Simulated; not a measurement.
`C[O][Ti]([Cl])([O]C)[O]C` + `CO[SiH2]C#N` → `C[O][Ti]([O]C)([O]C)[O]C` + `N#C[SiH2]Cl`  (redistribution)

Program: an electronic-structure code. Geometries: PBE0-D4/def2-TZVP. ΔE: electronic, gas phase. CCSD(T)/CBS adds triple-zeta CCSD(T) − MP2 to the extrapolated MP2 energy (def2 sets, frozen cores). DFT in def2-TZVPP. HSE06 is defined as in plane-wave codes. For Ti outer-core shells are correlated without core-valence functions, which leaves a few kJ/mol of doubt a bond. Scalar relativity is left out up to krypton. Each species was taken in one conformer, which may not be the lowest.

```json
{"level": "r2SCAN0-D4", "ΔE (kJ/mol)": "52.1"}
{"level": "HSE06", "ΔE (kJ/mol)": "46.8"}
```

What does CCSD(T)/CBS give? (An estimate is asked.)

Computed: +51.5 kJ/mol. The listed levels differ from it by 0.6, -4.7 kJ/mol.

Largest T1 diagnostic among the species: 0.022, so the coupled-cluster value is less sure than usual.

Leaving LDA and LC-ωPBE aside and taking each functional with its dispersion term where it has one, the values, not all of them listed here, spread over 13.7 kJ/mol, from revPBE-D4 to BHLYP-D4. From BLYP to BHLYP (50 % exact exchange), in def2-TZVPP and without D4, ΔE moves by +8.2 kJ/mol.

CCSD(T)/CBS has its own doubt, a few kJ/mol and more with outer-core shells, so smaller differences from it don't rank the levels.

Wall times of runs on species here (6 to 21 atoms): revPBE-D4/def2-TZVPP single point (4 runs), 1.4 to 5 s each on 2 to 4 threads, plus one NVIDIA H100 GPU for 2 of the runs; PBE0-D4/def2-TZVP vibrational analysis (2 runs), 52 s to 3.2 min each on 2 to 4 threads. They ran on AMD EPYC 7R13 or Arm Neoverse N1 (where recorded). Some hosts and some GPUs were shared, and the program was a development build.
